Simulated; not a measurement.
Pu43+, configuration [Kr] 4d10 4f5 (the NIST ground configuration).

All-electron calculation, scalar-relativistic Kohn-Sham, PBE, spin-unpolarised, spherical densities, point nucleus. Program: a radial shooting solver on a logarithmic mesh with Libxc functionals.

Energy parts (Ry):
| part | energy |
|---|---|
| total | -56896.0185 |
| kinetic | 68054.7821 |
| electron-nucleus | -137874.5565 |
| Hartree | 13756.6081 |
| exchange-correlation | -832.8522 |

Orbitals (lengths in bohr, moments of r in powers of bohr; r(max) is where P^2 peaks):
orbital,occ.,eigenvalue (Ry),<1/r>,r(max)
1s,2,-9130.294,128.1,0.007795
2s,2,-1828.811,30.17,0.04666
2p,6,-1529.608,24.83,0.04015
3s,2,-561.9982,11.14,0.1320
3p,6,-479.1644,9.654,0.1353
3d,10,-410.7408,8.930,0.1107
4s,2,-231.5556,5.097,0.2876
4p,6,-202.8758,4.519,0.3057
4d,10,-176.1151,4.161,0.3038
4f,5,-150.2192,3.889,0.2537

The highest occupied level is 4f at -2043.8 eV. Summed over all electrons, <r^2> = 2.972 bohr^2, which gives a Langevin (diamagnetic) susceptibility term of -2.35 x 10^-6 cm^3/mol.

Timing: the calculation behind this needed 0.15 s of wall time on one thread (processor not recorded).
